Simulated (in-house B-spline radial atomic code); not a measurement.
Settings and results of a run for Sg5+ (with a hole in an inner shell). Computed with a radial B-spline atomic code at the basis-set limit: Dirac-Hartree-Fock, average of the jj configuration, Fermi nucleus of rms radius 5.96664 fm.

In the input, a minus or plus after the letter marks the j = l - 1/2 or j = l + 1/2 subshell.

Command:
```bash
python run_scf.py task.json out
```
Settings (nuclear radius in fm, mass in u):
```
Z                106
configuration    1s2 2s2 2p6 3s2 3p6 3d10 4s2 4p6 4d10 4f14 5s2 5p6 5d10 5f-6 5f+7 6s2 6p6 6d2
hamiltonian      dirac
method           hf
spin_polarised   False
nucleus          fermi
rms_radius       5.96664
atomic_mass      269.12849
speed_of_light   137.035999084
```

Output (hartree, bohr):
```
 radial grid: 70 intervals, B-splines of order 8, outer radius 33.6842 bohr

 iter        energy (Eh)    residual
    1      -40702.829562    3.22e+00
    2      -40714.593856    4.25e-01
    3      -40717.813811    1.13e-01
    4      -40717.975726    4.81e-02
    5      -40717.995172    1.31e-02
    6      -40717.996815    1.90e-03
    7      -40717.996863    8.39e-04
    8      -40717.996883    1.04e-04
    9      -40717.996883    3.96e-06
   10      -40717.996883    3.08e-07

 total energy                    -40717.99688
 kinetic                           54870.5450
 electron-nucleus                -109555.0276
 electron-electron                 13966.4857

 first-order corrections (not in the total)
   Gaunt                            71.4378
   retardation                      -7.3522
   frequency dependence             -1.9857
   self-energy                      65.0877
   Uehling                         -20.7913
   Wichmann-Kroll                    1.2679
   recoil                            0.0428

 orbital      occ     eigenvalue          <r>       <r^2>       <1/r>       <r^4>       r_max    small
 1s1/2      2.000     -6106.1866    0.0108774 0.000170398     162.551  8.8237e-08    0.006084  1.79e-01
 2s1/2      2.000     -1218.2191    0.0446898  0.00244483     42.6795 1.10087e-05     0.03843  4.35e-02
 2p1/2      2.000     -1180.7645    0.0352886  0.00161818     42.8604 5.96298e-06     0.02602  4.39e-02
 2p3/2      4.000      -887.6185     0.047592  0.00276677      26.901 1.51454e-05     0.03694  3.45e-02
 3s1/2      2.000      -326.4699     0.117512   0.0159902     15.1738 0.000392492      0.1097  1.52e-02
 3p1/2      2.000      -309.0636     0.109354    0.014123     15.1235 0.000323122      0.1005  1.52e-02
 3p3/2      4.000      -238.5308     0.131219   0.0200789     10.8919 0.000633725      0.1217  1.25e-02
 3d3/2      4.000      -211.8976     0.112358   0.0148338     10.7719 0.000388505     0.09262  1.23e-02
 3d5/2      6.000      -199.1095      0.11849   0.0163697     10.0665 0.000463885     0.09799  1.17e-02
 4s1/2      2.000       -93.6910     0.252726   0.0722967     6.47421  0.00746965      0.2431  5.80e-03
 4p1/2      2.000       -85.4065     0.249028   0.0707991     6.37545  0.00732883       0.238  5.71e-03
 4p3/2      4.000       -65.5623     0.288788   0.0948376     4.96606   0.0130351      0.2768  4.71e-03
 4d3/2      4.000       -52.6789     0.281331   0.0911971     4.78814    0.012681      0.2633  4.47e-03
 4d5/2      6.000       -49.2759     0.292461   0.0983199     4.53784   0.0146696      0.2738  4.23e-03
 4f5/2      6.000       -32.3432     0.273057   0.0862219     4.30402   0.0126511      0.2262  3.86e-03
 4f7/2      8.000       -31.3660     0.278553   0.0896068     4.20782   0.0136362      0.2308  3.76e-03
 5s1/2      2.000       -25.1987     0.509781     0.29065     2.93496    0.117623      0.4904  2.05e-03
 5p1/2      2.000       -21.5868     0.522128    0.306302     2.82449    0.132861      0.4979  1.95e-03
 5p3/2      4.000       -16.2041     0.601854    0.406533     2.29507    0.234203      0.5719  1.56e-03
 5d3/2      4.000       -10.8801     0.648094    0.476428      2.0791    0.337347      0.5983  1.33e-03
 5d5/2      6.000       -10.0272     0.673943    0.514865     1.97874    0.394075      0.6209  1.24e-03
 5f5/2      6.000        -3.8401     0.825732    0.797475     1.57235     1.09873      0.6927  8.25e-04
 5f7/2      7.000        -3.6792      0.84613    0.838385     1.53309     1.22189       0.707  7.93e-04
 6s1/2      2.000        -6.0499      1.07887     1.29823     1.27382     2.38351       1.003  5.61e-04
 6p1/2      2.000        -4.7530      1.15705     1.49828      1.1765     3.22586       1.062  4.92e-04
 6p3/2      4.000        -3.6549      1.37021     2.09597    0.949018     6.29436       1.249  3.49e-04
 6d3/2      0.800        -2.2317       1.7266      3.3559    0.739345     16.8263       1.518  2.17e-04
 6d5/2      1.200        -2.1503      1.80414     3.65525    0.701159      19.802       1.591  1.96e-04
```

Cost of the run: 1.1 s on 1 thread of Intel(R) Xeon(R) 6975P-C, with other jobs on the host.

For the Dirac Hamiltonian the kinetic term is c α·p + (β - 1)c².
